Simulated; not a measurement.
C₅H₅F₂NbO⁻, that is NbCpOF2 with one electron more. The state is a doublet with charge -1. Geometry PBE0-D4/def2-SVP, that of the neutral singlet; atoms count from 1.

```xyz
14

Nb   -0.042    0.557   -1.268
C    -0.846    0.346    1.151
C     0.530    0.667    1.165
C     1.241   -0.397    0.547
C     0.298   -1.376    0.146
C    -0.992   -0.906    0.506
H    -1.656    0.978    1.512
H     0.969    1.586    1.551
H     2.319   -0.450    0.393
H     0.526   -2.306   -0.372
H    -1.935   -1.413    0.300
O     0.982   -0.111   -2.442
F     0.384    2.387   -1.206
F    -1.776    0.439   -1.984
```

In the def2 sets Nb takes a core potential; there is no spin–orbit coupling. The highest occupied level of the charge -1 doublet lies above zero (up to 1.58 eV). By energy differences its removal costs 0.22 eV (vertical, to the charge 0 singlet, at PBE0-D4/def2-TZVPD); a positive level beside a positive removal energy at the same level points to self-interaction error.

(1) Estimate the Mulliken populations from the PBE0/def2-TZVPD orbitals of the program.

(2) Where does the spin sit?

(3) And the Mayer bond orders between bonded heavy atoms (over 0.3)?

## Answers

(1) 
```tsv
atom	charge (e)	spin (α − β)	d electrons
Nb1	2.02	0.91	2.74
C2	-0.27	0.10	–
C3	-0.38	0.00	–
C4	-0.23	0.03	–
C5	-0.26	0.02	–
C6	-0.37	0.04	–
H7	0.18	-0.01	–
H8	0.17	-0.02	–
H9	0.18	-0.01	–
H10	0.18	-0.01	–
H11	0.18	-0.03	–
O12	-0.90	-0.05	–
F13	-0.75	0.02	–
F14	-0.75	0.02	–
```
Mulliken values and Mayer orders depend strongly on the basis. With diffuse functions, as here, like atoms can get unlike values, and bond orders can come out too low or too high.

(2) Summed by element: Nb 0.91, C 0.19, H -0.08, O -0.05, F 0.03, of 1 unpaired in all. Largest on single atoms: Nb1 0.91, C2 0.10, O12 -0.05.

(3) Nb1–O12 1.61 (1.70 Å); Nb1–F13 0.37 (1.88 Å); Nb1–F14 0.37 (1.88 Å); C2–C3 1.09 (1.41 Å); C2–C6 1.09 (1.42 Å); C3–C4 1.12 (1.42 Å); C4–C5 1.14 (1.42 Å); C5–C6 1.12 (1.42 Å).
